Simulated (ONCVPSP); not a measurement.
**Pseudopotential generation for americium (Am): ONCV, PBEsol, scalar-relativistic.**

ONCVPSP 4.0.1 input, shortened (lines: element, Z, core and valence counts, functional; n l f; lmax; l rc ep ncon nbas qcut; lloc lpopt rc5 dvloc0; l nproj debl; icmod fcfact rcfact), PBEsol, scalar-relativistic:

```
  Am 95.00   14    3  -116133      upf
    1    0    2.00
    2    0    2.00
    2    1    6.00
    3    0    2.00
    3    1    6.00
    3    2   10.00
    4    0    2.00
    4    1    6.00
    4    2   10.00
    4    3   14.00
    5    0    2.00
    5    1    6.00
    5    2   10.00
    5    3    7.00
    6    0    2.00
    6    1    6.00
    7    0    2.00
    2
    0    2.00    0.00    5   10    5.70
    1    2.60    0.00    4    8    4.90
    2    2.10    0.14    4    8    3.90
    4    5    2.00    0.00
    0    2    3.50
    1    2    0.70
    2    2    0.80
    3    5.50    1.35
```

In the p channel the program set the typed energies aside and used -0.841, 0.250 Ha. In the d channel the program set the typed energies aside and used 0.050, 0.850 Ha.

- Cutoffs needed: 14 Ha and 17 Ha (the cutoffs (Ha) at which the residual kinetic energy of the hardest occupied pseudo-wave falls to 1 and 0.1 mHa per electron)
- Ghost test: no bound ghost flagged; GHOST(+) flagged for s at 125.1 eV
- Largest excitation error: -650 meV (all-electron minus pseudo) for 6s2 6p5 7s2, out of 4 test configurations
- rms error of d²Exc/dni dnj: 9.44 mHa without and 1.56 mHa with the model core

The ONCVPSP run behind this needed 5.9 s of wall time on one thread (processor not recorded).
